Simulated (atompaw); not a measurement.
# LDA (PW92) PAW (atompaw) dataset for Pr (Z = 59), non-relativistic all-electron reference.

* Element: Pr (Z = 59)
* Generator: atompaw 4.2.0.5
* Type: PAW
* Functional: LDA (PW92)
* Relativity: non-relativistic
* Frozen core: [Kr]
* Valence charge: 23
* Reference configuration: 4d10 4f3 5s2 5p6 5d0 6s0 6p0 (charge +2)
* Partial waves: 5s (bound): rc 2.95 bohr; 6s (bound, empty): rc 2.70 bohr; 5p (bound): rc 2.75 bohr; 6p (bound, empty): rc 3.00 bohr; 4d (bound): rc 0.80 bohr; 5d (bound, empty): rc 3.00 bohr; 4f (bound): rc 1.00 bohr; 4f channel at -0.7 Ry: rc 1.00 bohr
* Local potential: bessel scheme, radius 2.65 bohr
* Core correction: smooth core density matched at 1.90 bohr
* Augmentation charge: gaussian compensation charge, radius 2.25 bohr; PAW radius 3.00 bohr; waves and projectors: custom polynom vanderbiltortho

Results:

- Cutoffs needed: 230 Ry and over 300 Ry (the cutoffs (Ry, on a coarse ladder) from which the occupation-weighted sum of valence levels, in a spherical-Bessel basis at the reference potential, stays within 10 and 1 mRy of its value at 400 Ry)
- Ghost test: no extra level below or beside the all-electron valence levels (s, p, d, f tested) (spherical-Bessel basis up to 400 Ry, 20 bohr box)
- Lowest eigenvalue of the overlap operator: 0.30 (s channel)
- Overlap eigenvalues printed by atompaw (projector basis): 0.494, 1.01, 1.19, 1.23, 4.66, 15.8, 68.6, 87.1
- Share of each valence orbital outside the PAW sphere: 5s 1 %, 6s 76 %, 5p 4 %, 6p 88 %, 4d 0 %, 5d 28 %, 4f 1 %

Generation and tests took about 3 s on one core of a shared server CPU.
